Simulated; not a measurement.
Cf87+, configuration [Ne] 3s1.

All-electron calculation, Dirac Kohn-Sham, BLYP, spin-unpolarised, spherical densities, finite nucleus; Fermi nuclear charge, rms radius 5.84 fm (estimated from 0.836 A^(1/3) + 0.57 fm). Program: a radial shooting solver on a logarithmic mesh with Libxc functionals.

Energy parts (eV):
part                       energy
total                  -588887.62
kinetic                 802050.53
electron-nucleus      -1420315.86
Hartree                  35214.34
exchange-correlation     -5836.63

Orbitals (lengths in bohr, moments of r in powers of bohr; <r^-3> diverges for s and p1/2):
| orbital | occ. | eigenvalue (eV) | <r^2> | <r^-3> |
|---|---|---|---|---|
| 1s1/2 | 2 | -144532.6 | 0.0002177 | - |
| 2s1/2 | 2 | -34734.13 | 0.003093 | - |
| 2p1/2 | 2 | -34048.68 | 0.002086 | - |
| 2p3/2 | 4 | -28621.16 | 0.003175 | 46190 |
| 3s1/2 | 1 | -14232.22 | 0.01771 | - |

The highest occupied level is 3s1/2 at -14232.2 eV. For comparison, the ionisation energy in NIST's Atomic Spectra Database is 14280 eV (theoretical). In exact Kohn-Sham theory the highest level is minus the ionisation energy, but local and semilocal functionals leave it too shallow, through self-interaction and a potential that decays too fast; potentials with the right tail come closer. The density falls to 0.001 e/bohr^3 at r = 0.37 bohr. The electron density at the nucleus is 9.985e+06 e/bohr^3. Summed over all electrons, <r^2> = 0.04120 bohr^2, which gives a Langevin (diamagnetic) susceptibility term of -0.0326 x 10^-6 cm^3/mol.

Beside tabulated values, note that spin-unpolarised runs miss the spin-polarisation part of the exchange energy of open shells.

The run behind this needed 0.04 s of wall time on one thread (processor not recorded).
